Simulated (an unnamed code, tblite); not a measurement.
Two members of one family (Series [Co(III)(en)2X2]), computed with the unnamed code in the gas phase. The two geometries come from different levels. Singlets are spin-restricted. Names give formal oxidation states. A dash marks a value that wasn't run or was left out as unsound. The structures are stationary points that may keep the symmetry of their start. Remarks come from the PBE and PBE0 runs and from stability tests at other levels; not every state was tested. HOMO above LUMO (over both spins in singlets and doublets, within one spin in higher multiplets; at PBE or PBE0), or a gap under 0.15 eV within one spin, warns that the state may not be the lowest or that an electron is smeared out.

First: trans-[CoCl2(en)2]+ (singlet, charge 1, r2SCAN-D4/def2-SVP geometry).

```xyz
27

Co    0.000    0.000    0.000
Cl    0.542    2.011   -0.830
Cl   -0.542   -2.011    0.829
N     1.488    0.122    1.273
C     2.584   -0.760    0.802
C     2.652   -0.610   -0.701
N     1.283   -0.847   -1.220
H     1.796    1.102    1.283
H     1.211   -0.146    2.222
H     3.544   -0.508    1.282
H     2.313   -1.791    1.078
H     2.931    0.419   -0.977
H     3.382   -1.304   -1.149
H     1.070   -1.852   -1.228
H     1.206   -0.487   -2.176
N    -1.489   -0.125   -1.272
C    -2.756    0.125   -0.540
C    -2.481    1.245    0.439
N    -1.282    0.850    1.219
H    -1.336    0.598   -1.985
H    -1.530   -1.038   -1.734
H    -3.579    0.377   -1.228
H    -3.013   -0.803   -0.008
H    -2.231    2.176   -0.092
H    -3.347    1.435    1.095
H    -1.529    0.151    1.930
H    -0.887    1.671    1.687
```

| level | HOMO (eV) | LUMO (eV) | gap (eV) | vertical IE (eV) |
| --- | --- | --- | --- | --- |
| PBE-D4/def2-SVP | -8.71 | -6.71 | 2.00 | – |
| PBE-D4/def2-TZVP | -8.98 | -6.94 | 2.04 | 11.73 |
| r2SCAN-D4/def2-TZVP | -9.56 | -6.87 | 2.69 | 12.01 |
| PBE0-D4/def2-SVP | -10.98 | -5.76 | 5.22 | – |
| PBE0-D4/def2-TZVP | -11.14 | -5.90 | 5.25 | 12.48 |

Metal–donor distances: 2 × Cl 2.24 Å, 4 × N 1.96 Å. The relaxed triplet lies at 0.76 eV (PBE0-D4/def2-TZVP) to 1.10 eV (B97M-V/def2-TZVP) from the singlet. The relaxed quintet lies at 0.96 eV (PBE0-D4/def2-TZVP) to 1.55 eV (PBE-D4/def2-TZVP) from the singlet. Remarks: restricted SCF unstable in HF, gap within one spin near zero at PBE or PBE0 (+2 doublet).

Second: cis-[Co(NCS)2(en)2]+ (singlet, charge 1, PBE-D4/def2-SVP geometry).

Cartesian coordinates in Å:
```
Co -0.160 -0.177 -0.102
N -1.497 -0.046 -1.439
C -1.978 -0.796 -2.272
S -2.656 -1.693 -3.396
N -0.371 -2.040 0.180
C -1.262 -2.854 -0.002
S -2.362 -3.987 -0.192
N -0.029 1.853 -0.263
C -1.247 2.410 0.393
C -1.527 1.594 1.646
N -1.556 0.171 1.241
H 0.817 2.300 0.121
H -0.057 2.089 -1.267
H -1.145 3.491 0.621
H -2.082 2.285 -0.325
H -0.722 1.730 2.399
H -2.477 1.913 2.126
H -2.415 -0.043 0.707
H -1.540 -0.476 2.043
N 1.170 -0.596 -1.489
C 2.537 -0.456 -0.939
C 2.504 -0.996 0.483
N 1.393 -0.320 1.212
H 0.955 -1.587 -1.695
H 1.037 -0.080 -2.371
H 3.293 -0.992 -1.553
H 2.812 0.620 -0.950
H 2.262 -2.077 0.464
H 3.481 -0.868 0.993
H 1.730 0.557 1.639
H 1.089 -0.928 1.987
```

Q: Estimate the same table for the second.

A: 
| level | HOMO (eV) | LUMO (eV) | gap (eV) | vertical IE (eV) |
| --- | --- | --- | --- | --- |
| PBE-D4/def2-SVP | -7.99 | -6.45 | 1.54 | – |
| PBE-D4/def2-TZVP | -8.14 | -6.59 | 1.55 | 10.40 |
| r2SCAN-D4/def2-TZVP | -8.37 | -6.50 | 1.86 | 10.55 |
| PBE0-D4/def2-SVP | -9.08 | -5.57 | 3.52 | – |
| PBE0-D4/def2-TZVP | -9.18 | -5.64 | 3.54 | 10.72 |

Metal–donor distances: 6 × N 1.90 to 2.04 Å. The relaxed triplet lies at 0.57 eV (HSE06-D4/def2-TZVP) to 0.84 eV (ωB97M-V/def2-TZVP) from the singlet. The relaxed quintet lies at 0.51 eV (HSE06-D4/def2-TZVP) to 1.07 eV (ωB97M-V/def2-TZVP) from the singlet. Remarks: restricted SCF unstable in HF, gap within one spin near zero at PBE or PBE0 (quintet), gap within one spin near zero at PBE or PBE0 (+2 doublet).

Run times: PBE-D4/def2-SVP single point in the unnamed code (2 runs, 27 to 31 atoms), 2.3 to 2.4 s each on one NVIDIA H100 GPU, with 2 threads; PBE-D4/def2-TZVP single point in the unnamed code (9 runs, 27 to 31 atoms), 3.1 to 8.5 s each on one NVIDIA H100 GPU, with 2 threads; PBE0-D4/def2-TZVP single point in the unnamed code (9 runs, 27 to 31 atoms), 2.3 to 28 s each on one NVIDIA H100 GPU, with 2 threads; B97M-V/def2-TZVP single point in the unnamed code (5 runs, 27 atoms), 4.6 to 18 s each on one NVIDIA H100 GPU, with 2 threads; wB97M-V/def2-TZVP single point in the unnamed code (4 runs, 31 atoms), 6.5 to 25 s each on one NVIDIA H100 GPU, with 2 threads; PBE-D4/def2-SVP relaxation in the unnamed code (31 atoms), 50 s on one NVIDIA H100 GPU, with 2 threads. This isn't a like-for-like benchmark. The hosts and some GPUs were shared, and the unnamed code was a development build.
